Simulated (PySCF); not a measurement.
**Calculated NMR data**

How the numbers were obtained: σ from GIAO-PBE0/pcSseg-1, geometry from GFN2-xTB, in PySCF (averaged over atoms made equivalent by symmetry, fast rotation or ring inversion, non-relativistic Hamiltonian, isolated molecule, a single conformation).

Chemical shifts δ = σref − σ; ¹H and ¹³C against TMS, all at this level. Where no couplings were computed, multiplicities follow the n + 1 count of equivalent neighbours, and m marks all less simple cases (inequivalent or close neighbours, rings, F or P nearby). Shifts are as computed. Against solution values, carbons near 30 ppm lie about +3 ppm off and those near 130 ppm about +5 ppm; carbons on Cl a further +6 ppm. Of 1211 compounds with measured shifts, 218 miss one by over three times the rms of a fit or turn the order of signals round; such compounds aren't used in these exercises. Carbons bonded to Cl come out too deshielded.

Compound 1 (C$_{4}$H$_{6}$N$_{2}$OSi). ¹H NMR (400 MHz, computed): δ 12.31 (t, 1H), 5.10 (d, 2H), 2.66 (s, 3H). ¹³C{¹H} NMR (computed): δ 244.6 (CH), 160.9 (C), 116.4 (C), 35.8 (CH3). Structure: SMILES C/C(C#N)=N/[SiH2]C=O.

Compound 2 (C$_{7}$H$_{5}$ClO$_{4}$). ¹H NMR (400 MHz, computed): δ 8.35 (m, 1H), 7.98 (m, 1H), 4.15 (s, 3H). ¹³C{¹H} NMR (computed): δ 168.3, 164.4, 159.7, 151.4, 130.3, 130.2, 54.2. Structure: SMILES c1(C(OC)=O)coc(C(=O)Cl)c1.

Compound 3 (C$_{7}$H$_{5}$ClO$_{4}$). ¹H NMR (400 MHz, computed): δ 7.72 (m, 1H), 7.72 (m, 1H), 4.17 (s, 3H). ¹³C{¹H} NMR (computed): δ 165.3 (C), 164.8 (C), 155.9 (C), 152.1 (C), 129.6 (CH), 128.4 (CH), 54.3 (CH3). Structure: `COC(=O)c1ccc(C(=O)Cl)o1`.

Timing: 3 timed runs behind this (PBE0/pcSseg-1 NMR shielding; inputs of 14 to 17 atoms) took 20 to 59 s of wall time each, on one thread of Intel Xeon 6975P-C or Intel Xeon Platinum 8488C (where recorded). Some hosts were shared with other jobs, which can slow a run.
